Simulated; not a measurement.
Values are calculated unless marked as measured or tabulated.
Ts, 117 electrons, occupied as [Rn] 5f14 6d10 7s2 7p4 6f1 (a chosen configuration; the ground configuration is not known).

Level of theory: scalar-relativistic Kohn-Sham, SCAN, spin-polarised, spherical densities, finite nucleus; open shells are filled with parallel spins first (spin-orbit coupling, left out, can overturn this in heavy ions); meta-GGA in the generalised Kohn-Sham scheme; Fermi nuclear charge, rms radius 6.13 fm (estimated from 0.836 A^(1/3) + 0.57 fm) (a radial shooting solver on a logarithmic mesh with Libxc functionals).

Energy parts (Ry):
part                        energy
total                 -105792.7613
kinetic                146231.4181
electron-nucleus      -287415.0500
Hartree                 36878.0510
exchange-correlation    -1487.1804

Orbitals (lengths in bohr, moments of r in powers of bohr; r(90%) holds 90 % of the orbital's charge):
orbital  occ.  eigenvalue (Ry)      <r^4>  r(90%)
1s up       1        -15984.94  4.633e-08  0.0173
1s down     1        -15984.94  4.633e-08  0.0173
2s up       1        -3334.990  5.440e-06  0.0600
2s down     1        -3334.988  5.440e-06  0.0600
2p up       3        -2417.239  7.367e-06  0.0647
2p down     3        -2417.237  7.367e-06  0.0647
3s up       1        -906.2792  0.0001963   0.147
3s down     1        -906.2770  0.0001963   0.147
3p up       3        -662.6263  0.0003174   0.166
3p down     3        -662.6243  0.0003174   0.166
3d up       5        -528.2977  0.0002617   0.159
3d down     5        -528.2959  0.0002617   0.159
4s up       1        -266.7313   0.003642   0.303
4s down     1        -266.7293   0.003642   0.303
4p up       3        -188.0276   0.006311   0.348
4p down     3        -188.0262   0.006311   0.348
4d up       5        -136.8273   0.007742   0.367
4d down     5        -136.8255   0.007742   0.367
4f up       7        -91.21591   0.006854   0.358
4f down     7        -91.21371   0.006854   0.358
5s down     1        -73.42172    0.05111   0.583
5s up       1        -73.42144    0.05108   0.582
5p down     3        -47.04151    0.09686   0.684
5p up       3        -47.03616    0.09681   0.684
5d down     5        -27.99687     0.1607   0.779
5d up       5        -27.99233     0.1606   0.779
6s down     1        -15.57849     0.7951    1.16
6s up       1        -15.55906     0.7887    1.15
5f up       7        -10.83914     0.3234   0.930
5f down     7        -10.83689     0.3242   0.930
6p down     3         -8.10576      1.957    1.45
6p up       3         -8.06996      1.955    1.45
6d down     5         -2.80101      6.428    1.95
6d up       5         -2.79451      6.740    1.97
7s up       1         -2.31614      23.59    2.72
7s down     1         -2.25079      22.04    2.66
7p up       3         -0.93887      92.75    3.83
7p down     1         -0.82198      97.98    3.88
6f up       1         -0.03097     162000    24.9

The highest occupied level is 6f up at -0.421 eV. The electron density at the nucleus is 6.515e+07 e/bohr^3 (large components only). The spin density at the nucleus is -203.6 e/bohr^3 (1s -4.8, 2s 2.2, 3s 4.6, 4s 6.7, 5s 22.4, 6s 62.9, 7s -297.6). Summed over all electrons, <r^2> = 425.2 bohr^2, which gives a Langevin (diamagnetic) susceptibility term of -337 x 10^-6 cm^3/mol. Spin moment in Bohr magnetons: 3.

Empty levels of this run are not shown, since the potential may be unsettled where no density lies.

Cost: the run behind this took 0.47 s (wall time) on one thread (processor not recorded).
